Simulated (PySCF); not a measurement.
A series of related molecules.

All values: PBE0/pcSseg-1 (PySCF) at GFN2-xTB geometries, gas phase, one conformer each.

(1) Rank by HOMO–LUMO gap, highest first.
A. `N(=C(\C)C#N)/[SiH2]CC(O)=O`
B. `COCC[SiH2]/N=C(\C)C#N`
C. `CC#CC[SiH2]/N=C(\C)C#N`
D. `[H]/N=C\C[SiH2]/N=C(\C)C#N`

(2) Rank by dipole moment, lowest first.
A. `[CH3:1][C:2]#[C:3][CH2:4][SiH2:5]/[N:6]=[C:7](\[CH3:8])[C:9]#[N:10]` with C3–C4–Si5–N6 173°, C4–Si5–N6–C7 117°
B. `[CH3:1][SiH2:2]/[N:3]=[C:4](/[CH3:5])[C:6]#[N:7]` with C1–Si2–N3–C4 118°
C. `[CH3:1]/[C:2]([C:3]#[N:4])=[N:5]/[SiH2:6][CH2:7][C:8](=[O:9])[OH:10]` with C2–N5–Si6–C7 127°, N5–Si6–C7–C8 166°, Si6–C7–C8–O9 -89°, C7–C8–O10–H -177°
D. `[CH3:1][O:2][CH2:3][CH2:4][SiH2:5]/[N:6]=[C:7](\[CH3:8])[C:9]#[N:10]` with C1–O2–C3–C4 -163°, O2–C3–C4–Si5 40°, C3–C4–Si5–N6 46°, C4–Si5–N6–C7 156°
E. `[H]/[N:9]=[CH:8]\[CH2:7][SiH2:6]/[N:5]=[C:2](\[CH3:1])[C:3]#[N:4]` with C2–N5–Si6–C7 -119°, N5–Si6–C7–C8 -170°, Si6–C7–C8–N9 95°
F. `[CH3:1]/[C:2]([C:3]#[N:4])=[N:5]/[SiH2:6][CH2:7][NH:8][CH:9]=[O:10]` with C2–N5–Si6–C7 -124°, N5–Si6–C7–N8 -168°, Si6–C7–N8–C9 -2°, C7–N8–C9–O10 0°

(3) Rank by LUMO energy, highest first.
A. `C/C(C#N)=N/[SiH2]CNC=O`
B. `CC#CC[SiH2]/N=C(\C)C#N`
C. `C/C(C#N)=N/[SiH2]CC(=O)O`
D. `COCC[SiH2]/N=C(\C)C#N`

## Answers

(1) A (5.67 eV), B (5.41 eV), D (5.11 eV), C (4.95 eV).

(2) C (2.04 D), B (2.43 D), D (2.60 D), E (3.71 D), A (4.19 D), F (5.90 D).

(3) A (-1.59 eV), D (-2.00 eV), B (-2.15 eV), C (-2.35 eV).

All values together:

```
                    SMILES                       change     formula  μ (D)  HOMO (eV)  LUMO (eV)  lowest IAO charge (e)  highest IAO charge (e)  lowest Hirshfeld charge (e)  highest Hirshfeld charge (e)
        C[SiH2]/N=C(/C)C#N                       parent    C4H8N2Si   2.43      -7.73      -2.06             -0.721 (C)             +0.896 (Si)                   -0.212 (N)                   +0.376 (Si)
    CC#CC[SiH2]/N=C(\C)C#N  H on C replaced by propynyl   C7H10N2Si   4.19      -7.09      -2.15             -0.551 (C)             +0.908 (Si)                   -0.216 (N)                   +0.381 (Si)
     COCC[SiH2]/N=C(\C)C#N   H on C replaced by CH2OCH3  C6H12N2OSi   2.60      -7.41      -2.00             -0.554 (C)             +0.881 (Si)                   -0.204 (N)                   +0.358 (Si)
  C/C(C#N)=N/[SiH2]CC(=O)O      H on C replaced by COOH  C5H8N2O2Si   2.04      -8.03      -2.35             -0.594 (C)             +0.912 (Si)                   -0.283 (O)                   +0.381 (Si)
    C/C(C#N)=N/[SiH2]CCC#N     H on C replaced by CH2CN    C6H9N3Si   4.03      -7.80      -2.23             -0.536 (C)             +0.885 (Si)                   -0.216 (N)                   +0.373 (Si)
[H]/N=C\C[SiH2]/N=C(\C)C#N     H on C replaced by CH=NH    C5H9N3Si   3.71      -7.43      -2.32             -0.578 (C)             +0.897 (Si)                   -0.242 (N)                   +0.381 (Si)
    C/C(C#N)=N/[SiH2]CNC=O     H on C replaced by NHCHO   C5H9N3OSi   5.90      -7.17      -1.59             -0.527 (N)             +0.892 (Si)                   -0.219 (N)                   +0.326 (Si)
```

Conformers: `[CH3:1][SiH2:2]/[N:3]=[C:4](/[CH3:5])[C:6]#[N:7]` with C1–Si2–N3–C4 118°; `[CH3:1][C:2]#[C:3][CH2:4][SiH2:5]/[N:6]=[C:7](\[CH3:8])[C:9]#[N:10]` with C3–C4–Si5–N6 173°, C4–Si5–N6–C7 117°; `[CH3:1][O:2][CH2:3][CH2:4][SiH2:5]/[N:6]=[C:7](\[CH3:8])[C:9]#[N:10]` with C1–O2–C3–C4 -163°, O2–C3–C4–Si5 40°, C3–C4–Si5–N6 46°, C4–Si5–N6–C7 156°; `[CH3:1]/[C:2]([C:3]#[N:4])=[N:5]/[SiH2:6][CH2:7][C:8](=[O:9])[OH:10]` with C2–N5–Si6–C7 127°, N5–Si6–C7–C8 166°, Si6–C7–C8–O9 -89°, C7–C8–O10–H -177°; `[CH3:1]/[C:2]([C:3]#[N:4])=[N:5]/[SiH2:6][CH2:7][CH2:8][C:9]#[N:10]` with C2–N5–Si6–C7 108°, N5–Si6–C7–C8 35°, Si6–C7–C8–C9 -71°; `[H]/[N:9]=[CH:8]\[CH2:7][SiH2:6]/[N:5]=[C:2](\[CH3:1])[C:3]#[N:4]` with C2–N5–Si6–C7 -119°, N5–Si6–C7–C8 -170°, Si6–C7–C8–N9 95°; `[CH3:1]/[C:2]([C:3]#[N:4])=[N:5]/[SiH2:6][CH2:7][NH:8][CH:9]=[O:10]` with C2–N5–Si6–C7 -124°, N5–Si6–C7–N8 -168°, Si6–C7–N8–C9 -2°, C7–N8–C9–O10 0°.

Q: Give the shifts from the parent, `C[SiH2]/N=C(/C)C#N`.

A: 
| SMILES | change in μ (D) | change in HOMO (eV) | change in LUMO (eV) |
| --- | --- | --- | --- |
| CC#CC[SiH2]/N=C(\C)C#N | +1.76 | +0.64 | -0.09 |
| COCC[SiH2]/N=C(\C)C#N | +0.17 | +0.32 | +0.06 |
| C/C(C#N)=N/[SiH2]CC(=O)O | -0.39 | -0.30 | -0.29 |
| C/C(C#N)=N/[SiH2]CCC#N | +1.60 | -0.07 | -0.17 |
| [H]/N=C\C[SiH2]/N=C(\C)C#N | +1.28 | +0.30 | -0.26 |
| C/C(C#N)=N/[SiH2]CNC=O | +3.47 | +0.56 | +0.47 |

Time and hardware: 7 timed runs behind this (PBE0/pcSseg-1 NMR shielding; inputs of 15 to 22 atoms) took 20 to 54 s of wall time each (median 43 s), on one thread of Arm Neoverse V1 or Intel Xeon 6975P-C. The hosts were shared with other jobs.
